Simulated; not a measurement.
Results of a calculation; reference values are marked as such.
Species: Mc. Configuration: [Rn] 5f14 6d10 7s2 7p3 (a chosen configuration; the ground configuration is not known). Code: a radial shooting solver on a logarithmic mesh with Libxc functionals. Model: scalar-relativistic Kohn-Sham, r2SCAN, spin-polarised, spherical densities, finite nucleus; open shells are filled with parallel spins first (spin-orbit coupling, left out, can overturn this in heavy ions); meta-GGA in the generalised Kohn-Sham scheme; Fermi nuclear charge, rms radius 6.1 fm (estimated from 0.836 A^(1/3) + 0.57 fm); hard spherical wall at 3.5 bohr.

Normalised radial functions P(r) = r R(r), r in bohr:

r            6p up    7s up    6f up
0.0008874   0.0061   0.0678   0.0000
0.001025    0.0075   0.0717   0.0000
0.001184    0.0093   0.0756   0.0000
0.001367    0.0116   0.0792   0.0000
0.001579    0.0143   0.0825   0.0000
0.001809    0.0175   0.0852   0.0000
0.002089    0.0215   0.0873   0.0000
0.002412    0.0265   0.0886   0.0000
0.002786    0.0326   0.0886   0.0000
0.003217    0.0400   0.0872   0.0000
0.003716    0.0489   0.0841   0.0000
0.004257    0.0588   0.0791   0.0000
0.004916    0.0713   0.0715   0.0000
0.005678    0.0859   0.0611   0.0000
0.006557    0.1028   0.0477   0.0000
0.007572    0.1220   0.0310   0.0001
0.008745    0.1433   0.0113   0.0001
0.0101      0.1662  -0.0111   0.0002
0.01157     0.1886  -0.0342   0.0003
0.01336     0.2118  -0.0593   0.0005
0.01543     0.2324  -0.0835   0.0008
0.01782     0.2476  -0.1041   0.0013
0.02058     0.2540  -0.1184   0.0021
0.02377     0.2474  -0.1228   0.0034
0.02724     0.2253  -0.1153   0.0053
0.03145     0.1817  -0.0925   0.0082
0.03633     0.1152  -0.0540   0.0126
0.04195     0.0270  -0.0019   0.0191
0.04845    -0.0771   0.0578   0.0283
0.05595    -0.1850   0.1153   0.0410
0.0641     -0.2738   0.1556   0.0569
0.07403    -0.3324   0.1700   0.0780
0.0855     -0.3319   0.1446   0.1034
0.09874    -0.2566   0.0767   0.1315
0.114      -0.1068  -0.0235   0.1596
0.1317      0.0940  -0.1312   0.1830
0.1509      0.2869  -0.2077   0.1952
0.1743      0.4326  -0.2281   0.1909
0.2012      0.4566  -0.1658   0.1629
0.2324      0.3248  -0.0287   0.1075
0.2684      0.0550   0.1408   0.0268
0.31       -0.2766   0.2763  -0.0710
0.358      -0.5537   0.3128  -0.1706
0.4101     -0.6608   0.2266  -0.2487
0.4737     -0.5461   0.0265  -0.2959
0.547      -0.2104  -0.2160  -0.2924
0.6318      0.2525  -0.4047  -0.2334
0.7296      0.7083  -0.4593  -0.1248
0.8426      1.0357  -0.3476   0.0204
0.9654      1.1664  -0.1122   0.1757
1.115       1.1177   0.2083   0.3434
1.288       0.9316   0.5201   0.5017
1.487       0.6865   0.7545   0.6415
1.717       0.4514   0.8729   0.7529
1.983       0.2669   0.8690   0.8213
2.272       0.1465   0.7653   0.8214
2.624       0.0681   0.5689   0.7079
3.031       0.0252   0.3070   0.4326
3.5         0.0000   0.0000   0.0000

6p up: eigenvalue -75.605 eV, 4 radial nodes at r = 0.0436, 0.123, 0.275, 0.585 bohr, <r> = 1.09 bohr, 90 % of the charge inside 1.54 bohr. 7s up: eigenvalue -8.983 eV, 6 radial nodes at r = 0.00942, 0.0422, 0.111, 0.238, 0.481, 1.02 bohr, <r> = 1.91 bohr, 90 % of the charge inside 2.61 bohr. 6f up (empty): eigenvalue 30.485 eV, 2 radial nodes at r = 0.280, 0.827 bohr, <r> = 2.08 bohr, 90 % of the charge inside 2.78 bohr.

The run behind this took 0.42 s (wall time) on one thread (processor not recorded).
